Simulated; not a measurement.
Values are calculated unless marked as measured or tabulated.
Fractional charge and spin in the 6p shell of polonium: the spin-up occupation runs from 2 to 3 and the spin-down occupation from 0 to 1; the fullest corner is Po, [Hg] 6p(up 3, down 1). Code: a radial shooting solver on a logarithmic mesh with Libxc functionals. Model: scalar-relativistic Kohn-Sham, LDA (Slater exchange, Perdew-Wang correlation), spin-polarised, spherical densities, finite nucleus; Fermi nuclear charge, rms radius of each element as measured or else 0.836 A^(1/3) + 0.57 fm. Energy (eV) minus the two flat planes that join the four corners (they meet along the diagonal where the two added fractions sum to one electron); zero is where a piecewise linear energy would lie.

down \ up,2,2.25,2.5,2.75,3
0,0.000,-0.771,-1.021,-0.761,0.000
0.25,-0.731,-0.955,-0.671,0.112,-0.651
0.5,-0.971,-0.659,0.148,-0.592,-0.860
0.75,-0.724,0.110,-0.606,-0.851,-0.639
1,0.000,-0.689,-0.909,-0.675,0.000

Corners above the fullest one (they belong to Po+ and the next ion): (up 3, down 0) 8.621 eV, (up 2, down 1) 9.764 eV, (up 2, down 0) 26.515 eV. With half an added electron in each spin the energy lies 0.148 eV from the planes, and with half an added electron in spin up alone -1.021 eV. The planes are only a guide here: the flat-plane condition holds for ground states with one frontier orbital, while this shell is degenerate and averaged over m.

Cost: 25 timed runs behind this took 0.28 to 3.9 s of wall time each (median 0.31 s), on one thread (processor not recorded).
